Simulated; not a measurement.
Results of a calculation; reference values are marked as such.
Hg IV, 77 electrons, occupied as [Kr] 4d10 4f14 5s1 5p6 5d10 (not the ground configuration).

Level of theory: Dirac Kohn-Sham, XLYP, spin-unpolarised, spherical densities, finite nucleus; Fermi nuclear charge, rms radius 5.4648 fm (a radial shooting solver on a logarithmic mesh with Libxc functionals).

Energy parts (eV):
| part | energy |
|---|---|
| total | -534785.80 |
| kinetic | 616488.28 |
| electron-nucleus | -1345826.70 |
| Hartree | 204742.15 |
| exchange-correlation | -10189.52 |

Orbitals (lengths in bohr, moments of r in powers of bohr; r(max) is where P^2 peaks; r(90%) holds 90 % of the orbital's charge):
orbital	occ.	eigenvalue (eV)	r(max)	<r^2>	r(90%)	small-component weight
1s1/2	2	-83049.35	0.01022	0.0003810	0.0304	9.25e-02
2s1/2	2	-14740.17	0.05936	0.005740	0.109	2.13e-02
2p1/2	2	-14149.19	0.04361	0.004053	0.0950	2.14e-02
2p3/2	4	-12200.76	0.05110	0.005239	0.107	1.89e-02
3s1/2	2	-3527.021	0.1670	0.03725	0.265	7.12e-03
3p1/2	2	-3259.656	0.1558	0.03391	0.257	7.07e-03
3p3/2	4	-2828.107	0.1709	0.04030	0.279	6.36e-03
3d3/2	4	-2383.521	0.1330	0.03085	0.252	6.24e-03
3d5/2	6	-2291.042	0.1372	0.03259	0.258	6.05e-03
4s1/2	2	-805.4902	0.3762	0.1800	0.573	2.42e-03
4p1/2	2	-690.6530	0.3741	0.1832	0.583	2.33e-03
4p3/2	4	-586.3971	0.4052	0.2153	0.631	2.06e-03
4d3/2	4	-398.2313	0.3975	0.2261	0.660	1.86e-03
4d5/2	6	-378.7839	0.4071	0.2374	0.676	1.79e-03
4f5/2	6	-136.5517	0.3641	0.2751	0.763	1.42e-03
4f7/2	8	-132.3421	0.3686	0.2828	0.774	1.39e-03
5s1/2	1	-154.7641	0.8259	0.9007	1.28	6.34e-04
5p1/2	2	-116.4573	0.8691	1.043	1.39	5.50e-04
5p3/2	4	-97.6084	0.9465	1.252	1.52	4.67e-04
5d3/2	4	-45.0270	1.116	2.085	2.03	2.89e-04
5d5/2	6	-42.8640	1.149	2.227	2.10	2.72e-04
6s1/2	0	-34.7481	1.994	5.550	3.20	1.11e-04
6p1/2	0	-26.4160	2.296	7.447	3.71	8.14e-05
6p3/2	0	-24.1594	2.517	8.691	3.98	7.07e-05

The highest occupied level is 5d5/2 at -42.864 eV. Summed over all electrons, <r^2> = 38.19 bohr^2, which gives a Langevin (diamagnetic) susceptibility term of -30.2 x 10^-6 cm^3/mol. The density falls to 0.001 e/bohr^3 at r = 3.26 bohr.

Run time: the run behind this took 0.18 s on one thread (processor not recorded).
